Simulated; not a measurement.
`CC[Se]C` + `[SiH3][SbH2]` → `[CH3][SbH][SiH3]` + `CC[SeH]`  (formal exchange of groups at a C–Se bond)

Gas-phase electronic energies from the program, PBE0-D4/def2-TZVP geometries. CCSD(T)/CBS adds triple-zeta CCSD(T) − MP2 to the extrapolated MP2 energy (def2 sets, frozen cores). DFT in def2-TZVPP. B3LYP here is the variant with VWN-RPA as its local correlation; programs differ in this. HSE06 is defined as in plane-wave codes. def2 core potentials past Kr. For Sb, Se outer-core shells are correlated without core-valence functions, which leaves a few kJ/mol of doubt a bond. Scalar relativity is left out up to krypton. Each species was taken in one conformer, which may not be the lowest.

`CC[Se]C`:

Z-matrix (Å, degrees):
```
C
C 1 1.514
H 1 1.092 2 111.3
H 1 1.092 2 111.3 3 120.5
H 1 1.093 2 110.4 3 -119.8
Se 2 1.952 1 110.2 3 -60.3
H 2 1.092 1 111.2 3 59.2
H 2 1.092 1 111.2 3 -179.8
C 6 1.940 2 97.1 1 179.7
H 9 1.090 6 110.4 2 61.1
H 9 1.089 6 107.1 2 179.9
H 9 1.089 6 110.4 2 -61.2
```

`[SiH3][SbH2]`:

```xyz
7

Si    0.949   -0.019   -0.075
Sb   -1.510    0.482   -0.649
H     1.684    1.269    0.032
H     1.544   -0.813   -1.182
H     1.101   -0.771    1.197
H    -1.814    0.979    0.957
H    -1.953   -1.127   -0.281
```

`[CH3][SbH][SiH3]`:

Z-matrix (Å, degrees):
```
C
Sb 1 2.169
H 1 1.090 2 108.5
H 1 1.088 2 111.2 3 120.8
H 1 1.090 2 108.6 3 -118.3
Si 2 2.571 1 93.8 3 -74.8
H 2 1.712 1 94.3 3 -165.7
H 6 1.489 2 111.8 1 -44.0
H 6 1.487 2 110.3 1 -165.4
H 6 1.489 2 109.1 1 75.7
```

`CC[SeH]`:

Cartesian coordinates in Å:
```
C -0.609 0.766 -0.094
C 0.055 -0.554 -0.415
Se 1.841 -0.756 0.363
H -1.582 0.833 -0.589
H 0.004 1.606 -0.424
H -0.773 0.875 0.981
H 0.229 -0.663 -1.487
H -0.546 -1.404 -0.093
H 1.381 -0.701 1.758
```

| level | ΔE (kJ/mol) | difference from CCSD(T)/CBS |
| --- | --- | --- |
| LDA (SPW92) | -13.6 | 6.3 |
| PBE-D4 | -16.0 | 3.9 |
| revPBE-D4 | -15.2 | 4.7 |
| BLYP-D4 | -17.0 | 2.9 |
| r2SCAN-D4 | -16.0 | 3.9 |
| B97M-V | -13.4 | 6.5 |
| PBE0-D4 | -15.3 | 4.6 |
| B3LYP-D4 | -16.4 | 3.5 |
| r2SCANh-D4 | -15.7 | 4.2 |
| r2SCAN0-D4 | -15.2 | 4.7 |
| HSE06-D4 | -15.4 | 4.5 |
| BHLYP-D4 | -15.9 | 4.0 |
| B2PLYP | -16.0 | 3.9 |
| PBE-QIDH | -15.4 | 4.5 |
| PBE | -15.2 | 4.7 |
| revPBE | -15.5 | 4.4 |
| BLYP | -15.8 | 4.1 |
| r2SCAN | -15.9 | 4.0 |
| PBE0 | -14.6 | 5.3 |
| B3LYP | -15.1 | 4.8 |
| r2SCANh | -15.5 | 4.4 |
| HSE06 | -14.6 | 5.3 |
| BHLYP | -14.2 | 5.7 |
| CAM-B3LYP | -14.3 | 5.6 |
| LC-ωPBE | -14.4 | 5.5 |
| RPA@PBE/def2-TZVPP | -15.0 | 4.9 |
| HF/def2-SVP | -12.8 | 7.1 |
| MP2/def2-SVP | -17.5 | 2.4 |
| CCSD/def2-SVP | -16.0 | 3.9 |
| CCSD(T)/def2-SVP | -16.1 | 3.8 |
| HF/def2-TZVPP | -12.4 | 7.5 |
| MP2/def2-TZVPP | -17.9 | 2.0 |
| CCSD/def2-TZVPP | -15.5 | 4.4 |
| CCSD(T)/def2-TZVPP | -16.2 | 3.7 |
| HF/def2-QZVPP | -12.9 | 7.0 |
| MP2/def2-QZVPP | -20.2 | -0.3 |
| SCS-MP2/def2-QZVPP | -18.6 | 1.3 |
| HF/CBS(def2) | -12.9 | 7.0 |
| MP2/CBS(def2) | -21.6 | -1.7 |
| CCSD/CBS(def2) | -19.3 | 0.6 |
| CCSD(T)/CBS | -19.9 | 0 |

Q: What do rigid-rotor, harmonic-oscillator terms from PBE0-D4/def2-TZVP frequencies (298.15 K, 1 bar) make of the CCSD(T)/CBS value? (An estimate is asked.)

A: the program gave: ΔZPE = +0.4 kJ/mol, ΔH = -19.3 kJ/mol, ΔS = 2 J/(mol·K), ΔG = -19.9 kJ/mol.

Largest T1 diagnostic among the species: 0.014.

In def2-TZVPP, CCSD(T) changes the Hartree–Fock value by −3.8 kJ/mol (the triples alone add −0.7 kJ/mol) and MP2 changes it by −5.5 kJ/mol. At CCSD(T), def2-SVP lies +3.8 kJ/mol from the extrapolated value and def2-TZVPP +3.7 kJ/mol.

CCSD(T)/CBS has its own doubt, a few kJ/mol and more with outer-core shells, so smaller differences from it don't rank the levels.

Wall-clock times of runs on species here (7 to 12 atoms): BLYP-D4/def2-TZVPP single point (4 runs), 1.4 to 2.7 s each on 2 to 4 threads; LC-wPBE/def2-TZVPP single point (3 runs), 1.9 to 2.9 s each on 2 to 4 threads; HSE06-D4/def2-TZVPP single point, 4.2 s on 2 threads; r2SCAN0-D4/def2-TZVPP single point (4 runs), 3.4 to 6.5 s each on 2 to 4 threads; PBE0-D4/def2-TZVP relaxation (4 runs), 16 to 22 s each on 2 to 4 threads; PBE0-D4/def2-TZVP vibrational analysis (4 runs), 87 s to 2.8 min each on 2 to 4 threads. They ran on Arm Neoverse V1 or Arm Neoverse V2 (where recorded). Some hosts were shared, so the times are rough. The program was a development build.
